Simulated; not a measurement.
Consider the formal exchange of groups at the Al–C bond: `C[C](C)(F)[AlH2]` + `FC1N[SiH2]1` → `F[C@H]1N[Si@@H]1[AlH2]` + `CC(C)F`.

Computed with an electronic-structure code on PBE0-D4/def2-TZVP structures; ΔE is electronic, products minus reactants. CCSD(T)/CBS adds triple-zeta CCSD(T) − MP2 to the extrapolated MP2 energy (def2 sets, frozen cores). Functionals use def2-TZVPP. HSE06 is defined as in plane-wave codes.

```tsv
level	ΔE (kcal/mol)	difference from CCSD(T)/CBS
LDA (SPW92)	-13.7	-1.6
revPBE-D4	-14.1	-2.0
B97M-V	-13.5	-1.4
ωB97M-V	-9.9	2.2
B2PLYP	-12.0	0.1
HSE06	-14.8	-2.7
BHLYP	-12.0	0.1
RPA@PBE/def2-TZVPP	-12.4	-0.3
HF/def2-QZVPP	-11.9	0.2
CCSD/CBS(def2)	-11.8	0.3
CCSD(T)/CBS	-12.1	0
```

Largest T1 diagnostic among the species: 0.015.

Leaving LDA and LC-ωPBE aside and taking each functional with its dispersion term where it has one, the values, not all of them listed here, spread over 4.7 kcal/mol, from PBE-D4 to ωB97M-V. LDA lies +1.5 kcal/mol from PBE without D4. From BLYP to BHLYP (50 % exact exchange), in def2-TZVPP and without D4, ΔE moves by +0.9 kcal/mol.

CCSD(T)/CBS has its own doubt, a few kJ/mol and more with outer-core shells, so smaller differences from it don't rank the levels.

Wall times of runs on species here (8 to 13 atoms): revPBE-D4/def2-TZVPP single point (4 runs), 1.1 to 2.6 s each; PBE0-D4/def2-TZVP vibrational analysis (4 runs), 81 s to 2.8 min each. They ran on 2 to 4 threads of AMD EPYC 9R45 or Arm Neoverse V1 (where recorded). Some hosts were shared, so the times are rough. The program was a development build.
